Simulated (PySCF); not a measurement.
Members of one family of related compounds. Theory: TDDFT PBE0/def2-SVPD, vertical, gas phase, core orbitals frozen in the response in PySCF. Geometries: GFN2-xTB; one conformer of each isolated species. Triplets are in the Tamm–Dancoff approximation. Ions are computed without counter-ions or solvent.

Question: Rank by computed HOMO energy, highest first.
A. `c1cc(C(F)F)ncc1`
B. `FC(F)(F)c1ccccn1`
C. `[SiH3]Oc1ccccn1`
D. `O=S(=O)([O-])c1ccccn1`
E. `n1ccccc1C#CC`
F. `O=CC1=CC=CC=N1`

Answer: D (-2.59 eV), E (-6.83 eV), C (-7.07 eV), F (-7.60 eV), A (-7.97 eV), B (-8.11 eV).

```tsv
SMILES	HOMO (eV)	gap (eV)	S1 (eV)	f (S1)	T1 (eV)	S1 mainly
O=S(=O)([O-])c1ccccn1	-2.59	4.88	3.93	0.001	3.74	H→L (98%)
CC#Cc1ccccn1	-6.83	5.69	4.66	0.002	3.53	H-1→L (98%)
[SiH3]Oc1ccccn1	-7.07	6.19	5.22	0.064	4.05	H→L (88%)
O=Cc1ccccn1	-7.60	5.34	3.50	0.000	2.97	H→L (92%)
FC(F)c1ccccn1	-7.97	6.68	4.96	0.003	4.19	H→L (99%)
FC(F)(F)c1ccccn1	-8.11	6.61	4.88	0.003	4.18	H→L (99%)
```

H and L stand for HOMO and LUMO.

Timing: 6 timed runs behind this (TDDFT PBE0/def2-SVPD; inputs of 13 to 16 atoms) took 36 to 76 s of wall time each (median 51 s), on one thread (processor not recorded).
